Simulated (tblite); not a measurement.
Parent: `[CH2:1]=[C:2]([F:3])[CH2:4][SiH2:5][CH3:6]` with C1–C2–C4–Si5 -107°, C2–C4–Si5–C6 -179°, C4H9FSi.

Structures optimised with GFN2-xTB, isolated species. One conformer each, not checked by frequencies here.

```
coordinate of the parent    value
                   C1=C2  1.320 Å
                   C2–F3  1.360 Å
                   C2–C4  1.479 Å
                  C4–Si5  1.921 Å
                  Si5–C6  1.897 Å
                C1–C2–F3   118.7°
                C1–C2–C4   128.7°
                F3–C2–C4   112.6°
               C2–C4–Si5   110.8°
               C4–Si5–C6   107.7°
```

How does the shared frame change in `[CH2:1]=[C:2]([F:3])[CH2:4][SiH2:5][CH2:6][C:7]#[C:8][CH3:9]` with C1–C2–C4–Si5 97°, C2–C4–Si5–C6 -59°, C4–Si5–C6–C7 -54°, C7H11FSi? Atoms pair as C1 = C1, C2 = C2, F3 = F3, C4 = C4, Si5 = Si5, C6 = C6 (parent first).

```
   parent   relative  value in the relative  change
    C1=C2      C1=C2                1.320 Å   0.000
    C2–F3      C2–F3                1.360 Å   0.000
    C2–C4      C2–C4                1.481 Å  +0.002
   C4–Si5     C4–Si5                1.918 Å  -0.003
   Si5–C6     Si5–C6                1.912 Å  +0.015
 C1–C2–F3   C1–C2–F3                 118.9°    +0.2
 C1–C2–C4   C1–C2–C4                 128.3°    -0.4
 F3–C2–C4   F3–C2–C4                 112.8°    +0.2
C2–C4–Si5  C2–C4–Si5                 111.0°    +0.2
C4–Si5–C6  C4–Si5–C6                 107.1°    -0.6
```

Of the parent's bonds, Si5–C6 changes most (+0.015 Å). Bonds of the relative outside the shared frame: C6–C7 1.446, C7≡C8 1.199, C8–C9 1.449 Å. Point group C1 → C1.

How does the shared frame change in `[CH2:1]=[C:2]([F:3])[CH2:4][SiH2:5][CH2:6][CH2:7][C:8]#[N:9]` with C1–C2–C4–Si5 -111°, C2–C4–Si5–C6 172°, C4–Si5–C6–C7 -175°, Si5–C6–C7–C8 180°, C6H10FNSi? Atoms pair as C1 = C1, C2 = C2, F3 = F3, C4 = C4, Si5 = Si5, C6 = C6 (parent first).

| parent | relative | value in the relative | change |
| --- | --- | --- | --- |
| C1=C2 | C1=C2 | 1.320 Å | 0.000 |
| C2–F3 | C2–F3 | 1.359 Å | -0.001 |
| C2–C4 | C2–C4 | 1.480 Å | +0.001 |
| C4–Si5 | C4–Si5 | 1.913 Å | -0.008 |
| Si5–C6 | Si5–C6 | 1.905 Å | +0.008 |
| C1–C2–F3 | C1–C2–F3 | 118.9° | +0.2 |
| C1–C2–C4 | C1–C2–C4 | 128.6° | -0.1 |
| F3–C2–C4 | F3–C2–C4 | 112.5° | -0.1 |
| C2–C4–Si5 | C2–C4–Si5 | 110.3° | -0.5 |
| C4–Si5–C6 | C4–Si5–C6 | 107.4° | -0.3 |

Of the parent's bonds, C4–Si5 and Si5–C6 change most and about equally (-0.008 to +0.008 Å). Bonds of the relative outside the shared frame: C6–C7 1.531, C7–C8 1.440, C8≡N9 1.143 Å. Point group C1 → C1.

How does the shared frame change in `[CH2:1]=[C:2]([F:3])[CH2:4][SiH2:5][CH2:6][NH:7][SiH3:8]` with C1–C2–C4–Si5 104°, C2–C4–Si5–C6 -68°, C4–Si5–C6–N7 -55°, Si5–C6–N7–Si8 150°, C4H12FNSi2? Atoms pair as C1 = C1, C2 = C2, F3 = F3, C4 = C4, Si5 = Si5, C6 = C6 (parent first).

```json
{"parent": "C1=C2", "relative": "C1=C2", "value in the relative": "1.320 Å", "change": "0.000"}
{"parent": "C2–F3", "relative": "C2–F3", "value in the relative": "1.361 Å", "change": "+0.001"}
{"parent": "C2–C4", "relative": "C2–C4", "value in the relative": "1.481 Å", "change": "+0.002"}
{"parent": "C4–Si5", "relative": "C4–Si5", "value in the relative": "1.918 Å", "change": "-0.003"}
{"parent": "Si5–C6", "relative": "Si5–C6", "value in the relative": "1.910 Å", "change": "+0.013"}
{"parent": "C1–C2–F3", "relative": "C1–C2–F3", "value in the relative": "118.8°", "change": "+0.1"}
{"parent": "C1–C2–C4", "relative": "C1–C2–C4", "value in the relative": "128.5°", "change": "-0.2"}
{"parent": "F3–C2–C4", "relative": "F3–C2–C4", "value in the relative": "112.7°", "change": "+0.1"}
{"parent": "C2–C4–Si5", "relative": "C2–C4–Si5", "value in the relative": "111.2°", "change": "+0.4"}
{"parent": "C4–Si5–C6", "relative": "C4–Si5–C6", "value in the relative": "107.3°", "change": "-0.4"}
```

Of the parent's bonds, Si5–C6 changes most (+0.013 Å). Bonds of the relative outside the shared frame: C6–N7 1.453, N7–Si8 1.718 Å. Point group C1 → C1.

How does the shared frame change in `[CH2:1]=[CH:2][CH2:3][SiH2:4][CH2:5][C:6](=[CH2:7])[F:8]` with C1–C2–C3–Si4 -104°, C2–C3–Si4–C5 61°, C3–Si4–C5–C6 -176°, Si4–C5–C6–C7 110°, C6H11FSi? Atoms pair as C1 = C7, C2 = C6, F3 = F8, C4 = C5, Si5 = Si4, C6 = C3 (parent first).

```csv
parent,relative,value in the relative,change
C1=C2,C7=C6,1.320 Å,0.000
C2–F3,C6–F8,1.360 Å,0.000
C2–C4,C6–C5,1.479 Å,0.000
C4–Si5,C5–Si4,1.917 Å,-0.004
Si5–C6,Si4–C3,1.913 Å,+0.016
C1–C2–F3,C7–C6–F8,118.8°,+0.1
C1–C2–C4,C7–C6–C5,128.7°,0.0
F3–C2–C4,F8–C6–C5,112.5°,-0.1
C2–C4–Si5,C6–C5–Si4,111.2°,+0.4
C4–Si5–C6,C5–Si4–C3,106.9°,-0.8
```

Of the parent's bonds, Si5–C6 changes most (+0.016 Å). Bonds of the relative outside the shared frame: C1=C2 1.321, C2–C3 1.488 Å. Point group C1 → C1.

How does the shared frame change in `[CH2:1]=[C:2]([F:3])[CH2:4][SiH2:5][CH2:6][CH3:7]` with C1–C2–C4–Si5 98°, C2–C4–Si5–C6 52°, C4–Si5–C6–C7 178°, C5H11FSi? Atoms pair as C1 = C1, C2 = C2, F3 = F3, C4 = C4, Si5 = Si5, C6 = C6 (parent first).

| parent | relative | value in the relative | change |
| --- | --- | --- | --- |
| C1=C2 | C1=C2 | 1.321 Å | +0.001 |
| C2–F3 | C2–F3 | 1.361 Å | +0.001 |
| C2–C4 | C2–C4 | 1.479 Å | 0.000 |
| C4–Si5 | C4–Si5 | 1.921 Å | 0.000 |
| Si5–C6 | Si5–C6 | 1.899 Å | +0.002 |
| C1–C2–F3 | C1–C2–F3 | 118.6° | -0.1 |
| C1–C2–C4 | C1–C2–C4 | 128.7° | 0.0 |
| F3–C2–C4 | F3–C2–C4 | 112.7° | +0.1 |
| C2–C4–Si5 | C2–C4–Si5 | 111.6° | +0.8 |
| C4–Si5–C6 | C4–Si5–C6 | 110.0° | +2.3 |

No shared bond changes by more than 0.004 Å. Bonds of the relative outside the shared frame: C6–C7 1.525 Å. Point group C1 → C1.

These are computed values.

Run times: 6 timed runs behind this (GFN2-xTB geometry optimisation; inputs of 15 to 20 atoms) took 0.45 to 1.5 s of wall time each (median 0.88 s), on one thread of Arm Neoverse V1 or Arm Neoverse V2. The hosts were shared with other jobs, which can slow a run.
